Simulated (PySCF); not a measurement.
SiHMe2(SiMe3), C₅H₁₆Si₂.
Bonds: Si1–C3, Si1–C7, Si1–Si11, Si11–C12, Si11–C13, Si11–C14. Hydrogens: H2 on Si1; H4, H5, H6 on C3; H8, H9, H10 on C7; H15, H16, H17 on C12; H18, H19, H20 on C13; H21, H22, H23 on C14.

The closed-shell ground state was solved at several levels (PySCF, density fitting, gas phase, non-relativistic). Isolated species at its PBE0-D3(BJ)/def2-SVP geometry, gas phase.

```json
{"level": "PBE0/pcSseg-1", "basis functions": "213", "HOMO (eV)": "-7.09", "LUMO (eV)": "0.84", "gap (eV)": "7.93", "dipole (D)": "0.57"}
{"level": "B3LYP/pcSseg-1", "basis functions": "213", "HOMO (eV)": "-6.90", "LUMO (eV)": "0.58", "gap (eV)": "7.48", "dipole (D)": "0.55"}
```

Q: What might B3LYP/def2-SVPD (276 basis functions) give for the same quantities?

A: HOMO -6.86 eV, LUMO 0.15 eV, gap 7.01 eV, dipole 0.55 D.

Q: Over all these levels, which gives the widest orbital gap and which the narrowest?

A: PBE0/pcSseg-1 (global hybrid, 25 % exact exchange) has the widest, 7.93 eV, and B3LYP/def2-SVPD (global hybrid, 20 % exact exchange) the narrowest, 7.01 eV. Functional and basis both differ between the two, so the spread mixes both effects.

Q: How far do the dipole and the HOMO energy spread over the levels?

A: The dipole runs from 0.55 to 0.57 D (mean 0.56 D) and the HOMO from -7.09 to -6.86 eV.

Wall-clock times with 23 atoms in the input: B3LYP/pcSseg-1 NMR shielding, 34 s; PBE0/pcSseg-1 NMR shielding, 45 s; TDDFT B3LYP/def2-SVPD, 63 s. They ran on 2 threads of Intel Xeon Platinum 8259CL. The times give a sense of scale, and aren't a controlled comparison. The hosts were shared, so the times are rough.
